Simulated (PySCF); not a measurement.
C3H4FNSe.
Cartesian coordinates in Å at the PBE0-D3(BJ)/def2-SVP level; atoms count from 1:
```xyz
10
C3H4FNSe angstrom
N     -1.7842   -1.7335   -0.8605
C     -0.9916   -1.1316   -0.2693
C      0.0157   -0.3602    0.4393
Se     1.8252   -1.0301    0.0466
C     -0.0802    1.1341    0.1635
F     -1.3137    1.5915    0.5273
H     -0.1072   -0.5391    1.5199
H      1.6642   -0.8946   -1.4100
H      0.0792    1.3361   -0.9089
H      0.6957    1.6566    0.7454
```

The closed-shell ground state was solved at several levels (PySCF, density fitting, gas phase). Relativistic effects, spin–orbit coupling among them, are left out although an element past zinc is present.

| level | basis functions | HOMO (eV) | LUMO (eV) | gap (eV) | dipole (D) |
| --- | --- | --- | --- | --- | --- |
| PBE0/def2-SVP | 122 | -7.46 | -0.96 | 6.50 | 3.73 |
| PBE0/STO-3G | 47 | -4.87 | 2.62 | 7.49 | 2.66 |
| PBE0/pcSseg-0 | 78 | -7.68 | -1.04 | 6.64 | 3.93 |
| PBE0/cc-pVDZ | 117 | -7.43 | -0.93 | 6.50 | 3.63 |
| PBE0/aug-cc-pVDZ | 187 | -7.60 | -1.31 | 6.29 | 3.90 |
| PBE0/cc-pVTZ | 249 | -7.58 | -1.18 | 6.40 | 3.83 |
| PBE0/def2-TZVP | 227 | -7.60 | -1.21 | 6.39 | 3.91 |
| PBE0/6-31G* | 110 | -7.44 | -1.00 | 6.44 | 3.58 |

What might PBE0/6-31G (80 basis functions) give for the same quantities?

HOMO -7.55 eV, LUMO -1.02 eV, gap 6.53 eV, dipole 3.69 D.

Over all these levels, which gives the widest orbital gap and which the narrowest?

PBE0/STO-3G has the widest, 7.49 eV, and PBE0/aug-cc-pVDZ the narrowest, 6.29 eV. From the narrowest to the widest the HOMO moves by +2.73 eV and the LUMO by +3.93 eV.

How much does the basis alone move the frontier levels among the 9 PBE0 rows (the withheld one included)?

The HOMO by 2.81 eV and the LUMO by 3.93 eV. By rising basis size (HOMO, LUMO in eV): STO-3G -4.87, 2.62; pcSseg-0 -7.68, -1.04; 6-31G -7.55, -1.02; 6-31G* -7.44, -1.00; cc-pVDZ -7.43, -0.93; def2-SVP -7.46, -0.96; aug-cc-pVDZ -7.60, -1.31; def2-TZVP -7.60, -1.21; cc-pVTZ -7.58, -1.18.

How far do the dipole and the HOMO energy spread over the levels?

The dipole runs from 2.66 to 3.93 D (mean 3.65 D) and the HOMO from -7.68 to -4.87 eV.

One conformer stands for the species.

Run times: 9 timed runs behind this (inputs of 10 atoms) needed 3.9 to 35 s of wall time each (median 11 s), on one thread (processor not recorded). Of these: PBE0/STO-3G NMR shielding, 3.9 s; PBE0/6-31G NMR shielding, 7.7 s; PBE0/6-31G* NMR shielding, 10 s; PBE0/cc-pVDZ NMR shielding, 12 s; PBE0/aug-cc-pVDZ NMR shielding, 20 s; PBE0/cc-pVTZ NMR shielding, 35 s. Each time covers all that its run computed.
